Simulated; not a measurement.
The numbers below are computed, except where a source is named.
Cm, 96 electrons, occupied as [Rn] 5f7 6d1 7s2. Code: a radial shooting solver on a logarithmic mesh with Libxc functionals. Model: Dirac Kohn-Sham, PBE, spin-unpolarised, spherical densities, point nucleus; open shells are shared between the two j in proportion to 2j + 1; speed of light set to 274.072 atomic units (2 times the physical value, a model run).

Normalised radial functions P(r) = r R(r) (large component), r in bohr:

r	6p3/2
0.002642	0.0060
0.003668	0.0109
0.005051	0.0191
0.007011	0.0331
0.009656	0.0544
0.0134	0.0855
0.01846	0.1227
0.02562	0.1561
0.03529	0.1588
0.04899	0.0952
0.06746	-0.0441
0.09365	-0.1971
0.129	-0.1977
0.179	0.0482
0.2465	0.3031
0.3422	0.1624
0.4713	-0.3030
0.6491	-0.4358
0.901	0.1060
1.241	0.7362
1.723	0.8682
2.372	0.5569
3.293	0.2115
4.535	0.0485
6.295	0.0053
8.669	0.0002
12.03	0.0000

6p3/2: eigenvalue -24.031 eV, 4 radial nodes at r = 0.0618, 0.170, 0.385, 0.859 bohr, <r> = 1.77 bohr, 90 % of the charge inside 2.56 bohr.

Run time: the calculation behind this needed 0.24 s (wall time) on one thread (processor not recorded).
